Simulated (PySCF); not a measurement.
The vertical singlet excitations below were computed for one of the candidates. Computed with TDDFT CAM-B3LYP/def2-SVPD, vertical, gas phase, core orbitals frozen in the response in PySCF 2.14.0, density-fitted response routines. Geometries: PBE0-D3(BJ)/def2-SVP, one conformer each.

```json
{"state": "S1", "E (eV)": "6.63", "f": "0.0051", "main configurations (H = HOMO, L = LUMO)": "H-1→L (82%)"}
{"state": "S2", "E (eV)": "6.99", "f": "0.124", "main configurations (H = HOMO, L = LUMO)": "H→L (63%), H→L+1 (27%)"}
{"state": "S3", "E (eV)": "7.25", "f": "0.272", "main configurations (H = HOMO, L = LUMO)": "H→L+1 (57%), H→L (31%)"}
{"state": "S4", "E (eV)": "7.43", "f": "0.033", "main configurations (H = HOMO, L = LUMO)": "H-1→L+1 (70%), H→L+1 (8%)"}
{"state": "S5", "E (eV)": "7.88", "f": "0.012", "main configurations (H = HOMO, L = LUMO)": "H→L+2 (65%), H-2→L+1 (10%), H→L+3 (8%)"}
{"state": "S6", "E (eV)": "8.04", "f": "0.0019", "main configurations (H = HOMO, L = LUMO)": "H-2→L (54%), H→L+2 (18%), H-2→L+1 (13%)"}
{"state": "S7", "E (eV)": "8.28", "f": "0.0094", "main configurations (H = HOMO, L = LUMO)": "H-2→L+1 (48%), H-2→L (14%), H-3→L (10%)"}
{"state": "S8", "E (eV)": "8.54", "f": "0.038", "main configurations (H = HOMO, L = LUMO)": "H→L+3 (31%), H→L+4 (25%), H→L+6 (13%)"}
{"state": "S9", "E (eV)": "8.66", "f": "0.032", "main configurations (H = HOMO, L = LUMO)": "H-1→L+2 (69%)"}
{"state": "S10", "E (eV)": "8.68", "f": "0.053", "main configurations (H = HOMO, L = LUMO)": "H-3→L (34%), H→L+3 (11%), H-3→L+1 (11%)"}
```

Question: Which structure fits?
A. `CC(=O)[SiH3]`
B. `C(=C)[SiH2]O`
C. `C=C/C=C/C`

Answer: B. Its S1, at 6.63 eV, is the highest among the candidates; the nearest of the others has S1 at 5.79 eV. S1 is HOMO-1→LUMO (82%). Löwdin shares by element: HOMO carbon 70%, silicon 10%, hydrogen 5% or more (atoms not listed hold the other 15%); LUMO carbon 59%, silicon 15%, hydrogen 5% or more (atoms not listed hold the other 22%). At the same level the other candidates give, for their lowest levels:
- `C=C/C=C/C`: 5.79 eV (f 0.832); 6.54 eV (f 0.002); 6.66 eV (f 0.001); 6.94 eV (f 0.015); 7.21 eV (f 0.001); T1 3.14 eV; HOMO -7.69, LUMO 0.43 eV
- `CC(=O)[SiH3]`: 3.58 eV (f 0.001); 6.48 eV (f 0.004); 7.14 eV (f 0.106); 7.32 eV (f 0.034); 7.43 eV (f 0.095); T1 2.94 eV; HOMO -8.45, LUMO -0.13 eV

Shape of the structure used: `[CH2:1]=[CH:2][SiH2:3][OH:4]`: C1–C2–Si3–O4 9°, H–O4–Si3–C2 68°.
Triplets come from the Tamm–Dancoff approximation.

Time and hardware: 3 timed runs behind this (TDDFT CAM-B3LYP/def2-SVPD; inputs of 10 to 13 atoms) took 36 to 94 s of wall time each, on one thread of Intel Xeon at 2.5 GHz (where recorded). Some hosts were shared, so the times are rough.
